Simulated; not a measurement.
The numbers below are computed, except where a source is named.
The francium ion Fr+, configuration [Rn]. Level of theory: non-relativistic Kohn-Sham, LDA (Slater exchange, Perdew-Wang correlation), spin-polarised, spherical densities, point nucleus; relativity is left out, which matters for an element this heavy (a radial shooting solver on a logarithmic mesh with Libxc functionals).

Radial electron density D(r) = 4 pi r^2 rho(r):

r (bohr)  D(r) (e/bohr)
0.001421          9.384
0.00191           15.58
0.002589          25.43
0.003481          39.39
0.004717          58.43
0.006342          79.90
0.008595          100.2
0.01156           111.6
0.01566           110.5
0.02106           104.3
0.02854           111.3
0.03837           138.5
0.052             159.8
0.06991           147.1
0.09474           135.4
0.1274            152.1
0.1726            131.9
0.2321            95.87
0.3146            109.1
0.4263            84.08
0.5732            39.36
0.7768            31.02
1.044             20.75
1.415             9.104
1.903             5.923
2.579             3.254
3.467            0.9208
4.699            0.1060
6.318          0.004560

D(r) has 4 maxima, at r = 0.0130, 0.0537, 0.135, 0.330 bohr, and minima at 0.0223, 0.0896, 0.240 bohr, inside which lie 1.91, 11.40, 30.66 electrons.

The calculation behind this took 0.44 s (wall time) on one thread (processor not recorded).
